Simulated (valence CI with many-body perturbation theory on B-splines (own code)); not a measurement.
# E1 transitions of Rf

Computed by valence CI with perturbative core correlation (CI+MBPT): four valence electrons over a frozen Dirac-Fock core [Rn] 5f14, radial functions for each j: 9 s, 9 p, 10 d, 8 f, 5 g, 3 h, 1 i, with the one-electron correlation potential Σ1, the two-electron term Σ2, the three-electron term Σ3, Breit, model QED; selected CI, second order for the rest, scaled by the run's own slope (own B-spline code, finite nucleus).

With an open or low-lying d shell, typical errors are a few hundred cm⁻¹, and configurations can be misplaced against each other by 1,000 to 3,000. Among the levels kept, up to 400 cm⁻¹ of a level comes from second order outside the variational space, and about a tenth of that is noise between levels of different J, which matters for small intervals.

Lines 51 to 100 of 231 in falling wavelength, among levels below 4.623 eV, chosen from the strongest by gf and those to the six lowest levels. Wavelengths and rates use the calculated energies, so an error of 400 cm⁻¹ moves a line at 1024 nm by 4.1 % and its rate by three times that or more. Electric multipoles are in the length gauge, E1 and E2 with the static RPA response of the core. Weak lines are less certain than strong ones. Lines between different terms over intervals too small for the method are left out, as are lines whose strength nearly cancels. The highest levels of a list are the least certain.

Names give the largest LS component (configuration and term), which can be under half, so a name can repeat, a term be missing and a line seem to break the LS rules; names also repeat where a configuration has a term twice. Letters in brackets count levels of one name in rising energy.

| λ vac (nm) | Upper | Lower | A (s⁻¹) | log gf | Branch % |
| --- | --- | --- | --- | --- | --- |
| 1024 | 6d²7s7p ⁵D°_1 [a] | 6d³7s ⁵F_2 | 2.57e+06 | -0.92 | 16.5 |
| 1016 | 6d²7s² ³P_2 [b] | 6d7s²7p ³F°_2 | 3.19e+03 | -3.61 | 97.0 |
| 1012 | 6d²7s7p ⁵D°_0 [a] | 6d³7s ⁵F_1 | 4.86e+06 | -1.13 | 91.2 |
| 979.8 | 6d7s²8s ³D_3 [a] | 6d7s²7p ¹F°_3 | 1.37e+06 | -0.86 | 4.6 |
| 968.1 | 6d³7s ³P_1 | 6d²7s7p ⁵F°_1 | 3.24e+06 | -0.86 | 12.0 |
| 967.8 | 6d7s²7p ³P°_1 | 6d²7s² ³P_2 [a] | 2.67e+06 | -0.95 | 57.6 |
| 967.3 | 6d7s²8s ³D_3 [b] | 6d²7s7p ⁵G°_4 | 3.73e+05 | -1.44 | 0.6 |
| 965.5 | 6d²7s7p ⁵D°_3 | 6d³7s ⁵F_4 | 3.46e+06 | -0.47 | 28.5 |
| 964.7 | 6d²7s² ¹S_0 | 6d7s²7p ³D°_1 | 3.02e+06 | -1.38 | 100.0 |
| 951.0 | 6d³7s ³F_2 | 6d7s²7p ¹F°_3 | 1.11e+06 | -1.12 | 9.5 |
| 939.5 | 6d7s²7p ³D°_2 | 6d²7s² ³F_3 | 3.13e+06 | -0.68 | 85.5 |
| 939.4 | 6d7s²7p ³D°_3 | 6d²7s² ³F_4 | 4.71e+06 | -0.36 | 79.3 |
| 939.3 | 6d²7s7p ⁵F°_3 [b] | 6d³7s ⁵F_2 | 3.96e+05 | -1.44 | 1.4 |
| 901.3 | 6d7s²8s ³D_2 | 6d7s²7p ³D°_3 | 1.07e+07 | -0.19 | 13.1 |
| 890.0 | 6d²7s7p ⁵D°_1 [a] | 6d³7s ⁵F_1 | 2.00e+06 | -1.15 | 12.8 |
| 882.4 | 6d²7s7p ³H°_4 | 6d³7s ⁵F_4 | 4.02e+05 | -1.37 | 9.1 |
| 876.4 | 6d7s²8s ³D_1 | 6d7s²7p ³P°_0 | 3.27e+06 | -0.95 | 5.1 |
| 873.8 | 6d7s²7p ¹F°_3 | 6d²7s² ¹G_4 | 8.38e+06 | -0.17 | 79.0 |
| 869.1 | 6d7s²8s ¹D_2 | 6d7s²7p ¹F°_3 | 8.24e+06 | -0.33 | 11.0 |
| 863.1 | 6d7s²7p ³D°_3 | 6d²7s² ³P_2 [a] | 7.20e+05 | -1.25 | 12.1 |
| 847.2 | 6d7s²8s ³D_1 | 6d7s²7p ³P°_1 | 7.77e+06 | -0.60 | 12.2 |
| 846.6 | 6d7s²7p ¹F°_3 | 6d²7s² ³P_2 [b] | 1.40e+06 | -0.98 | 13.2 |
| 839.7 | 6d²7s7p ⁵D°_1 [b] | 6d³7s ⁵F_2 | 2.90e+06 | -1.04 | 6.3 |
| 839.5 | 6d7s²7p ³P°_2 [a] | 6d²7s² ³F_2 | 5.78e+04 | -2.51 | 25.1 |
| 830.5 | 6d7s²8s ³D_3 [b] | 6d7s²7p ¹F°_3 | 2.43e+06 | -0.76 | 3.8 |
| 828.9 | 6d7s²8p ³F°_2 | 6d³7s ⁵F_3 | 6.62e+05 | -1.47 | 3.9 |
| 828.9 | 6d7s²7p ³F°_3 | 6d²7s² ³F_2 | 1.12e+04 | -3.09 | 3.7 |
| 809.8 | 6d7s²8s ³D_2 | 6d7s²7p ³P°_1 | 2.49e+06 | -0.91 | 3.1 |
| 801.6 | 6d²7s7p ⁵S°_2 | 6d³7s ⁵F_3 | 1.67e+06 | -1.09 | 11.8 |
| 799.0 | 6d²7s7p ⁵D°_3 | 6d³7s ⁵F_3 | 6.32e+05 | -1.37 | 5.2 |
| 795.9 | 6d³7s ³D_1 | 6d²7s7p ⁵G°_2 | 1.51e+06 | -1.37 | 3.1 |
| 792.0 | 6d²7s7p ⁵G°_2 | 6d²7s² ³P_2 [a] | 2.61e+05 | -1.91 | 6.2 |
| 788.4 | 6d7s²7p ³P°_1 | 6d²7s² ³P_0 | 6.30e+05 | -1.75 | 13.6 |
| 765.1 | 6d7s²7p ³F°_4 | 6d²7s² ³F_4 | 1.33e+06 | -0.98 | 86.4 |
| 763.9 | 6d7s²8s ³D_3 [a] | 6d7s²7p ³P°_2 [b] | 1.48e+06 | -1.04 | 5.0 |
| 759.0 | 7s²7p² ³P_1 | 6d7s²7p ³P°_0 | 2.24e+06 | -1.24 | 7.9 |
| 746.3 | 6d³7s ³F_2 | 6d7s²7p ³P°_2 [b] | 1.54e+06 | -1.19 | 13.3 |
| 733.1 | 6d³7s ⁵P_2 [b] | 6d7s²7p ³D°_3 | 4.63e+06 | -0.73 | 24.2 |
| 714.1 | 6d7s²8s ³D_3 [a] | 6d7s²7p ³F°_4 | 1.07e+07 | -0.24 | 36.1 |
| 713.6 | 6d7s²8s ³D_1 | 6d7s²7p ³D°_2 | 1.25e+07 | -0.54 | 19.7 |
| 708.9 | 6d7s²7p ³D°_3 | 6d²7s² ³F_3 | 2.60e+04 | -2.86 | 0.4 |
| 694.9 | 6d7s²8s ¹D_2 | 6d7s²7p ³P°_2 [b] | 1.20e+07 | -0.36 | 16.0 |
| 689.3 | 6d7s²7p ¹P°_1 | 6d²7s² ³P_2 [b] | 9.95e+06 | -0.67 | 33.7 |
| 686.9 | 6d7s²8s ³D_2 | 6d7s²7p ³D°_2 | 1.06e+07 | -0.43 | 13.0 |
| 685.9 | 6d²7s7p ⁵G°_3 | 6d²7s² ³F_4 | 2.92e+05 | -1.84 | 4.7 |
| 676.4 | 7s²7p² ¹D_2 | 6d7s²7p ³D°_3 | 6.91e+06 | -0.63 | 20.8 |
| 673.0 | 6d³7s ³D_1 | 6d7s²7p ³P°_1 | 4.41e+06 | -1.05 | 9.1 |
| 671.4 | 6d³7s ⁵P_2 [b] | 6d7s²7p ³P°_1 | 1.44e+06 | -1.31 | 7.5 |
| 670.0 | 6d7s²7p ³P°_2 [b] | 6d²7s² ³P_2 [a] | 6.05e+05 | -1.69 | 16.5 |
| 669.9 | 6d7s²8s ³D_3 [b] | 6d7s²7p ³P°_2 [b] | 4.29e+06 | -0.69 | 6.8 |

Run time: a run of the calculation behind this took 12 min on one thread of Intel Xeon at 2.3 GHz. The host was shared with other jobs.
